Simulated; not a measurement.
Ligand exchange: CH7GeN + GeH3(CN) → GeH3(NH2) + GeH2(CH3)(CN)

Species: CH7GeN `C[NH][GeH3]`, singlet; GeH3(CN), singlet; GeH3(NH2), singlet; GeH2(CH3)(CN), singlet. The partners trade CH3 for H: N–CH3 and Ge–H bonds give way to N–H and Ge–CH3.

Shapes, held fixed at every level: PBE0-D4/def2-TZVP. Programs: an electronic-structure code. The zero-point and thermal change to 298 K, harmonic and unscaled (PBE0-D4/def2-TZVP), is +3.3 kJ/mol.

(1) Estimate ΔH(298 K) of this reaction.

Results:

(1) The highest level, CCSD(T)/def2-TZVPP, gives ΔH(298 K) = -75.4 kJ/mol; the levels span -75.4 to -54.7. The column of differences is taken from that level and isn't an error. No measured value is set beside it here. Relativity is left out for Ge. Outer-core shells of Ge are correlated, in sets that cover them unevenly. Core time is wall time times threads, on shared x86 and Arm servers, and rough.

```
                level                    kind  ΔH(298 K) (kJ/mol)  less CCSD(T)/def2-TZVPP core time (sum over the molecules)
    PBE-D4/def2-TZVPP                     GGA               -70.5                     +4.9                               21 s
   PBE0-D4/def2-TZVPP           global hybrid               -72.3                     +3.1                               24 s
r2SCAN0-D4/def2-TZVPP           global hybrid               -75.2                     +0.2                               42 s
   wB97X-V/def2-TZVPP  range-separated hybrid               -70.5                     +4.9                               71 s
        CCSD/def2-SVP   coupled cluster or CI               -54.7                    +20.7                                  –
      CCSD/def2-TZVPP   coupled cluster or CI               -75.0                     +0.4                                  –
   CCSD(T)/def2-TZVPP   coupled cluster or CI               -75.4                      0.0                             11 min
```

Timing: 28 timed runs behind this (inputs of 6 to 10 atoms) took 0.9 s to 4.5 min of wall time each (median 5.9 s), on 2 to 4 threads of Arm Neoverse V1 (where recorded). For example: PBE-D4/def2-TZVPP single point (4 runs), 0.9 to 3.8 s each; CCSD(T)/def2-SVP single point (4 runs), 1.2 to 12 s each; wB97X-V/def2-TZVPP single point (4 runs), 2.9 to 13 s each; PBE0-D4/def2-TZVP vibrational analysis (4 runs), 28 s to 4.5 min each. The times give a sense of scale, and aren't a controlled comparison. Some hosts were shared with other jobs. The program was a development build.
